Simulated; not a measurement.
Species: the californium ion Cf+. Configuration: [Rn] 5f10 7s1. All-electron calculation, Dirac Kohn-Sham, PBE, spin-unpolarised, spherical densities, finite nucleus; open shells fill j = l - 1/2 first; Fermi nuclear charge, rms radius 5.84 fm (estimated from 0.836 A^(1/3) + 0.57 fm). Program: a radial shooting solver on a logarithmic mesh with Libxc functionals.

Unscreened Slater integrals over Kohn-Sham orbitals (cm^-1). Large and small components are both included. Empty in this configuration: 6d3/2.

| integral | value |
|---|---|
| F0(7s1/2,7s1/2) | 55096 |
| F0(7s1/2,5f7/2) | 69561 |
| G3(7s1/2,5f7/2) | 4357.9 |
| F0(7s1/2,5f5/2) | 69804 |
| G3(7s1/2,5f5/2) | 3972.3 |
| F0(7s1/2,6p3/2) | 67243 |
| G1(7s1/2,6p3/2) | 8614.7 |
| F0(7s1/2,6d3/2) | 59787 |
| G2(7s1/2,6d3/2) | 24392 |
| F0(5f7/2,5f7/2) | 165230 |
| F2(5f7/2,5f7/2) | 80039 |
| F4(5f7/2,5f7/2) | 51697 |
| F6(5f7/2,5f7/2) | 37769 |
| F0(5f7/2,5f5/2) | 168310 |
| F2(5f7/2,5f5/2) | 81730 |
| F4(5f7/2,5f5/2) | 52855 |
| G2(5f7/2,5f5/2) | 81602 |
| G4(5f7/2,5f5/2) | 52790 |
| G6(5f7/2,5f5/2) | 38596 |
| F0(5f7/2,6p3/2) | 129020 |
| F2(5f7/2,6p3/2) | 55340 |
| G2(5f7/2,6p3/2) | 36436 |
| G4(5f7/2,6p3/2) | 26580 |
| F0(5f7/2,6d3/2) | 86918 |
| F2(5f7/2,6d3/2) | 26062 |
| G3(5f7/2,6d3/2) | 11577 |
| G5(5f7/2,6d3/2) | 8491.0 |
| F0(5f5/2,5f5/2) | 171550 |
| F2(5f5/2,5f5/2) | 83586 |
| F4(5f5/2,5f5/2) | 54144 |
| F0(5f5/2,6p3/2) | 130410 |
| F2(5f5/2,6p3/2) | 54923 |
| G2(5f5/2,6p3/2) | 34832 |
| G4(5f5/2,6p3/2) | 25621 |
| F0(5f5/2,6d3/2) | 87376 |
| F2(5f5/2,6d3/2) | 25284 |
| G1(5f5/2,6d3/2) | 14931 |
| G3(5f5/2,6d3/2) | 10652 |
| F0(6p3/2,6p3/2) | 113890 |
| F2(6p3/2,6p3/2) | 61915 |
| F0(6p3/2,6d3/2) | 82615 |
| F2(6p3/2,6d3/2) | 37153 |
| G1(6p3/2,6d3/2) | 41164 |
| G3(6p3/2,6d3/2) | 25270 |
| F0(6d3/2,6d3/2) | 68204 |
| F2(6d3/2,6d3/2) | 34560 |

Time and hardware: the run behind this took 0.34 s of wall time on one thread (processor not recorded).
